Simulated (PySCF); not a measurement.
Isomers of C3H11FSi2, from PySCF, PBE0-D3(BJ)/def2-SVP geometry optimisation, gas phase. One conformer each, no zero-point energy, no frequencies.

**Question.** Which isomer lies lower at this level?
A. `[CH3:1][SiH2:2][C@H:3]([F:4])[CH2:5][SiH3:6]` with C1–Si2–C3–F4 57°, Si2–C3–C5–Si6 165°: A = 4393, B = 1027, C = 1003 MHz, dipole 1.67 D
B. `[F:1][CH2:2][C@@H:3]([SiH3:4])[CH2:5][SiH3:6]` with F1–C2–C3–Si4 172°, C2–C3–C5–Si6 58°: A = 3148, B = 1304, C = 973.1 MHz, dipole 1.80 D

**Answer.** A. That is `C[SiH2][C@H](F)C[SiH3]`, 6.0 kcal/mol below the other.

```json
{"SMILES": "C[SiH2][C@H](F)C[SiH3]", "mapped SMILES": "[CH3:1][SiH2:2][C@H:3]([F:4])[CH2:5][SiH3:6]", "E (Eh)": "-798.93599", "relative (kcal/mol)": "0.0", "relative (kJ/mol)": "0.0", "dipole (D)": "1.67"}
{"SMILES": "FC[C@@H]([SiH3])C[SiH3]", "mapped SMILES": "[F:1][CH2:2][C@@H:3]([SiH3:4])[CH2:5][SiH3:6]", "E (Eh)": "-798.92649", "relative (kcal/mol)": "6.0", "relative (kJ/mol)": "25.0", "dipole (D)": "1.80"}
```

Time and hardware: of two timed runs behind this (PBE0-D3(BJ)/def2-SVP geometry optimisation; inputs of 17 atoms), the shorter needed 56 s of wall time and the longer 88 s, on one thread (processor not recorded).
